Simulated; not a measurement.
Reactions of C4H7ClSi, SMILES `C=C=C([SiH3])CCl`.

Computed with an electronic-structure code on PBE0-D4/def2-TZVP structures; ΔE is electronic, products minus reactants. CCSD(T)/CBS is the MP2 limit (def2-TZVPP, def2-QZVPP) plus CCSD(T) − MP2 in def2-TZVPP, frozen cores. Elements past krypton have def2 core potentials. For Ga, Ge, Te outer-core shells are correlated without core-valence functions, which leaves a few kJ/mol of doubt a bond. Scalar relativity is left out up to krypton. Each species was taken in one conformer, which may not be the lowest.

Problem. Order these by ΔE at CCSD(T)/CBS, lowest first. (Estimate.)
A. `C=C=C([SiH3])CCl` + `[OH][GeH2][F]` → `[OH][GeH]([F])[SiH3]` + `C=C=CCCl`
B. `C=C=C([SiH3])CCl` + `OB[SiH3]` → `[SiH3]BO[SiH3]` + `C=C=CCCl`
C. `C=C=C([SiH3])CCl` + `[NH2][GaH][SiH3]` → `[SiH3][NH][GaH][SiH3]` + `C=C=CCCl`
D. `C=C=C([SiH3])CCl` + `[SiH3][TeH]` → `ClC[SiH2][TeH]` + `C=C=C[SiH3]`
E. `C=C=C([SiH3])CCl` + `CC[Si]O` → `CC[Si]O[SiH3]` + `C=C=CCCl`

Solution. E (-0.87 eV), B (-0.74 eV), C (-0.47 eV), D (-0.31 eV), A (-0.05 eV).

Largest T1 diagnostic: 0.015, for `[NH2][GaH][SiH3]`.

Wall times of runs on species here: PBE0-D4/def2-TZVP vibrational analysis (9 runs), 44 s to 3.1 min each. They ran on 2 to 4 threads of various AMD EPYC and Arm Neoverse processors (where recorded). Some shared hosts; development build.
